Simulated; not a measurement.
Removal energies from the plutonium ion Pu10+, [Hg] 6p(1/2: 2, 3/2: 2), by Delta-SCF beside the eigenvalue of the level emptied. All-electron calculation, Dirac Kohn-Sham, BLYP, spin-unpolarised, spherical densities, finite nucleus; Fermi nuclear charge, rms radius of each element as measured or else 0.836 A^(1/3) + 0.57 fm. Program: a radial shooting solver on a logarithmic mesh with Libxc functionals. Sub-shells are occupied by j as written (lower j first in brackets).

6p3/2: final configuration [Hg] 6p(1/2: 2, 3/2: 1); Delta-SCF (eV) 153.94; -eigenvalue (eV) 146.38
6p1/2: final configuration [Hg] 6p(1/2: 1, 3/2: 2); Delta-SCF (eV) 171.05; -eigenvalue (eV) 162.80
6s1/2: final configuration [Xe] 4f14 5d10 6s1 6p(1/2: 2, 3/2: 2); Delta-SCF (eV) 194.65; -eigenvalue (eV) 185.92
5d5/2: final configuration [Xe] 4f14 5d(3/2: 4, 5/2: 5) 6s2 6p(1/2: 2, 3/2: 2); Delta-SCF (eV) 268.48; -eigenvalue (eV) 256.08

Timing: 5 timed runs behind this took 0.13 to 0.14 s of wall time each (median 0.13 s), on one thread (processor not recorded).
